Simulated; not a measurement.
Excited configurations of Cf: one electron is placed in a higher orbital outside [Rn] 5f10 7s1. The ground configuration is [Rn] 5f10 7s2. All-electron calculation, Dirac Kohn-Sham, LDA (Slater exchange, Perdew-Wang correlation), spin-unpolarised, spherical densities, point nucleus; open shells fill j = l - 1/2 first. Program: a radial shooting solver on a logarithmic mesh with Libxc functionals. Excitation = E - E(ground); binding = E(ion) - E, where the ion is the core of charge +1; n* = 1/sqrt(2 binding) in atomic units, and the quantum defect is n - n*.

outer orbital  excitation (eV)  binding (eV)     n*  quantum defect  eigenvalue (eV)  <r> (bohr)
6d3/2                    2.994         3.870  1.875           4.125           -1.057       3.790
6f5/2                    5.939         0.925  3.834           2.166           -0.433       16.98
7p1/2                    2.848         4.016  1.841           5.159           -2.015       5.147
7f5/2                    6.218         0.647  4.586           2.414           -0.371       28.62

Estimate the row for 7d3/2.

Answer. excitation (eV) 5.400; binding (eV) 1.465; n* 3.048; quantum defect 3.952; eigenvalue (eV) -0.723; <r> (bohr) 11.78. The Delta-SCF ionisation energy is 6.865 eV (NIST Atomic Spectra Database: 6.282 eV, measured). Self-interaction in the functional shifts the binding energies and quantum defects, so they are the method's values and not measured ones. Spin polarisation and multiplet splitting are left out, so open shells lie too high by an amount that depends on their filling.

Beside tabulated values, note that spin-unpolarised runs miss the spin-polarisation part of the exchange energy of open shells.

Cost: 7 timed runs behind this needed 0.21 to 0.26 s of wall time each (median 0.23 s), on one thread (processor not recorded).
